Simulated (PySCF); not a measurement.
GeH4MgO. Atoms are numbered in the order given.

```xyz
7

Mg     0.0000     0.0000    -1.3377
O      0.0000     0.0000    -3.0962
H      0.0000     0.0000    -4.0429
Ge     0.0000     0.0000     1.2295
H      1.2292     0.7097     1.8404
H     -1.2292     0.7097     1.8404
H      0.0000    -1.4194     1.8404
```
Charge 0, spin multiplicity 1.

Geometry optimised at PBE0-D3(BJ)/def2-TZVP. One conformer was computed; it need not be the lowest.

Method: PBE/def2-TZVPD run with PySCF.

Mulliken values depend strongly on the basis, most of all with diffuse functions as here. ESP charges are fitted to the potential on shells at 1.4 to 2.0 van der Waals radii. Atomic charges (e):

```csv
atom,meta-Löwdin,IAO,ESP fit,Mulliken
Mg1,1.33,1.44,1.00,0.86
O2,-1.17,-1.25,-1.11,-0.82
H3,0.34,0.37,0.48,0.22
Ge4,-0.42,-0.40,-0.52,-0.42
H5,-0.03,-0.05,0.05,0.05
H6,-0.03,-0.05,0.05,0.05
H7,-0.03,-0.05,0.05,0.05
```
